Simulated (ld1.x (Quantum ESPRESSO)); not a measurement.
# Scattering properties, PAW potential for terbium (Tb)

```
Element                 : Tb
Generator               : ld1.x (Quantum ESPRESSO) 7.5
Type                    : PAW
Functional              : PW91
Relativity              : fully relativistic
Frozen core             : [Kr] 4d10
Valence charge          : 19
Reference configuration : 4f9 5s2 5p6 5d0 6s1.75 6p0.25
Partial waves           : 5s (bound): rcut 1.90, rcutus 2.20 bohr; 6s (bound): rcut 1.90, rcutus 2.20 bohr; 5p (bound): rcut 2.10, rcutus 2.45 bohr; 6p (bound): rcut 2.10, rcutus 2.45 bohr; 5d (bound, empty): rcut 3.00, rcutus 3.20 bohr; 5d channel at 1.7 Ry: rcut 3.00, rcutus 3.20 bohr; 4f (bound): rcut 0.80, rcutus 0.85 bohr; 4f channel at 2.75 Ry: rcut 0.80, rcutus 0.85 bohr
Local potential         : all-electron potential smoothed inside 1.95 bohr (lloc = -1)
Core correction         : Bessel-smoothed model core, default radius (core density twice the valence density)
Augmentation charge     : PSQ, inside the norm-conserving radii
```

Open shells are filled in proportion to 2j + 1 (rel_dist='average').

The phase is arctan(r·u′/u) with u = r·R(r), unwrapped; energies in Ry, scanned from -6 to 5 Ry. A pole is an energy at which the radial function vanishes at the test radius. The pseudo phase is shifted by a multiple of π to meet the all-electron one at the reference energy, and phase errors are pseudo minus all-electron; the curves can meet again beyond the range given. Levels narrower than the energy grid can be missing from the lists of poles.

```csv
channel,radius (bohr),reference energy (Ry),"poles, all-electron","poles, pseudo",unbroken range about the reference energy with phases within 0.05 rad,phase error 1 Ry above the reference energy (rad)
s,3.51,-0.29,"-3.50, 1.05","-3.50, 1.05",below 3.2,+0.000
p1/2,3.51,-0.11,"-2.06, 1.83","-2.06, 1.78",-4.8 to 3.1,-0.005
p3/2,3.51,-0.10,"-1.72, 2.08","-1.72, 2.08",below 4.3,-0.001
d3/2,3.51,-0.13,"0.27, 3.75","0.27, 3.53",below 4.1,-0.002
d5/2,3.51,-0.11,"0.31, 3.82","0.31, 3.58",below 4.1,-0.002
f5/2,3.51,-0.29,"-0.27, 2.43","-0.27, 2.43",the whole range,+0.000
f7/2,3.51,-0.23,"-0.21, 2.44","-0.21, 2.44",the whole range,+0.000
```

The ghost test of this file was not conclusive.

Phases in the f5/2 channel:

```csv
E (Ry),all-electron,pseudo
-6.00,1.459,1.459
-5.48,1.454,1.454
-4.96,1.449,1.449
-4.44,1.443,1.443
-3.92,1.435,1.435
-3.40,1.427,1.427
-2.88,1.416,1.416
-2.36,1.403,1.403
-1.84,1.385,1.385
-1.32,1.361,1.361
-0.80,1.322,1.322
-0.28,-1.462,-1.462
0.24,-1.964,-1.964
0.76,-2.330,-2.330
1.28,-3.899,-3.898
1.80,-4.522,-4.522
2.32,-4.689,-4.689
2.84,-4.791,-4.791
3.36,-4.913,-4.913
3.88,-5.272,-5.270
4.40,-7.170,-7.165
4.92,-7.643,-7.641
```

Run time: the run behind this took 4.1 s on one thread (processor not recorded).
